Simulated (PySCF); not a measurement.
Ligands exchanged one at a time, Ga N(CH3)2-I. Isolated molecules, 0 K electronic values unless said otherwise. One relaxed conformer stands for each flexible species; it need not be the lowest. Strings in code marks are SMILES.

The T1 excitation (TDA) from two functionals at the same geometries (PBE0-D3(BJ)/def2-SVP), both in PySCF: PBE-D3(BJ)/def2-TZVP and PBE0-D3(BJ)/def2-TZVP. Excitations are Tamm–Dancoff values on a coarser integration grid. The basis has no diffuse functions, so Rydberg states are missing or too high.

| species | PBE0-D3(BJ)/def2-TZVP (eV) |
|---|---|
| 0 of 3 N(CH3)2 replaced by I (`C[N](C)[Ga]([N](C)C)[N](C)C`) | 4.57 |
| 2 of 3 N(CH3)2 replaced by I (`C[N](C)[Ga]([I])[I]` (C–N–Ga–I torsion 0°)) | 3.67 |
| 3 of 3 N(CH3)2 replaced by I (`[I][Ga]([I])[I]`) | 3.74 |

Problem. What does PBE-D3(BJ)/def2-TZVP give for each?

Solution. 
- 0 of 3 N(CH3)2 replaced by I (`C[N](C)[Ga]([N](C)C)[N](C)C`): 3.89
- 2 of 3 N(CH3)2 replaced by I (`C[N](C)[Ga]([I])[I]` (C–N–Ga–I torsion 0°)): 2.99
- 3 of 3 N(CH3)2 replaced by I (`[I][Ga]([I])[I]`): 3.20
Over these rows, drawn at random from the members with no instability flagged (it was tested for open shells, ions and some series alone), PBE minus PBE0-D3(BJ): mean -0.63 eV, from -0.68 eV to -0.54 eV.
